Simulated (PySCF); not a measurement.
Job file and geometry (Å, from GFN2-xTB) of an NMR shielding run on `P[SiH2]/N=C\C1CCC1`, C₅H₁₂NPSi, PySCF 2.14.0, density-fitted response routines, GIAO PBE0/pcSseg-1 NMR shielding, non-relativistic, gas phase; density fitting, a coarse starting grid and PySCF grid level 2 are the driver's defaults:

```
$ OMP_NUM_THREADS=1 python probes_run.py task.json out

{"job": {"kind": "nmr", "xc": "PBE0", "basis": "pcSseg-1"}, "charge": 0, "multiplicity": 1}
P      3.492020     0.644357    -1.304601
Si     2.384293    -1.175473    -0.589741
N      0.908914    -1.057497    -1.442656
C     -0.278403    -0.761222    -1.173850
C     -0.828036    -0.417844     0.165881
C     -0.819083     1.111564     0.428604
C     -2.347141     1.094969     0.576312
C     -2.359820    -0.417819     0.308611
H      3.000465     1.494164    -0.327663
H      4.626043     0.367506    -0.562629
H      2.391811    -1.248314     0.884036
H      3.018981    -2.369175    -1.143338
H     -0.982132    -0.700537    -2.007488
H     -0.295601    -0.986626     0.929170
H     -0.275699     1.400166     1.325108
H     -0.448420     1.697478    -0.410692
H     -2.702593     1.379103     1.564017
H     -2.875895     1.686741    -0.167135
H     -2.728974    -1.021737     1.134189
H     -2.885878    -0.709127    -0.598868
```

**Question.** What does the program print?

**Answer.** 
```
coarse grid: 17184 points
cycle   1  E = -882.5941713166  dE =  9.062e-01  |g| = 4.838e-01  |ddm| = 4.061e+00
cycle   2  E = -882.5256271539  dE =  6.854e-02  |g| = 7.447e-01  |ddm| = 1.267e+00
cycle   3  E = -882.6495351551  dE = -1.239e-01  |g| = 1.240e-01  |ddm| = 8.228e-01
cycle   4  E = -882.6527097097  dE = -3.175e-03  |g| = 4.514e-02  |ddm| = 1.410e-01
cycle   5  E = -882.6531959969  dE = -4.863e-04  |g| = 5.895e-03  |ddm| = 4.995e-02
cycle   6  E = -882.6532034819  dE = -7.485e-06  |g| = 2.039e-03  |ddm| = 9.127e-03
final grid: 155352 points
cycle   7  E = -882.7001998928  dE = -3.967e-05  |g| = 9.124e-03  |ddm| = 3.800e-02
cycle   8  E = -882.7001896785  dE =  1.021e-05  |g| = 1.119e-02  |ddm| = 2.048e-02
cycle   9  E = -882.7002215722  dE = -3.189e-05  |g| = 5.237e-04  |ddm| = 1.113e-02
cycle  10  E = -882.7002216270  dE = -5.487e-08  |g| = 1.776e-04  |ddm| = 8.113e-04
cycle  11  E = -882.7002216342  dE = -7.209e-09  |g| = 7.519e-05  |ddm| = 2.782e-04
cycle  12  E = -882.7002216353  dE = -1.025e-09  |g| = 3.183e-05  |ddm| = 8.792e-05
cycle  13  E = -882.7002216355  dE = -2.271e-10  |g| = 4.019e-06  |ddm| = 3.238e-05
converged SCF energy = -882.7002216355

GIAO shielding tensors (ppm)
atom      isotropic    diamagn.    paramagn.     s11        s22        s33       span
  0 P      612.083     967.519    -355.437    547.586    610.552    678.110    130.524
  1 Si     402.752     881.747    -478.995    371.489    388.505    448.262     76.773
  2 N      -99.190     330.386    -429.576   -420.893   -132.287    255.610    676.503
  3 C       -4.129     252.376    -256.505   -103.119    -12.632    103.362    206.481
  4 C      146.886     250.552    -103.666    133.964    149.829    156.866     22.902
  5 C      160.682     248.018     -87.335    140.136    155.262    186.650     46.515
  6 C      169.436     252.927     -83.490    158.502    164.944    184.862     26.361
  7 C      164.463     251.802     -87.340    153.839    157.045    182.504     28.666
  8 H       30.777      32.369      -1.591     25.383     28.825     38.123     12.740
  9 H       30.849      29.437       1.412     26.191     26.827     39.529     13.338
 10 H       25.808      31.332      -5.524     22.384     24.928     30.113      7.730
 11 H       26.478      29.251      -2.772     23.528     24.481     31.426      7.898
 12 H       22.716      31.180      -8.464     20.554     22.168     25.428      4.873
 13 H       28.868      34.304      -5.436     24.775     28.927     32.902      8.127
 14 H       29.273      32.315      -3.043     25.606     28.544     33.668      8.062
 15 H       29.956      32.467      -2.511     26.297     29.426     34.145      7.848
 16 H       29.629      29.873      -0.244     26.469     26.998     35.418      8.949
 17 H       29.630      30.055      -0.425     26.602     26.845     35.444      8.841
 18 H       29.350      30.399      -1.049     26.301     26.774     34.974      8.673
 19 H       29.372      31.123      -1.752     26.501     27.083     34.531      8.030
```

Size and cost of the density-fitted run: 210 basis functions, 37 s wall time on 1 thread of an Arm Neoverse V1, shared host; peak memory 1 GiB.
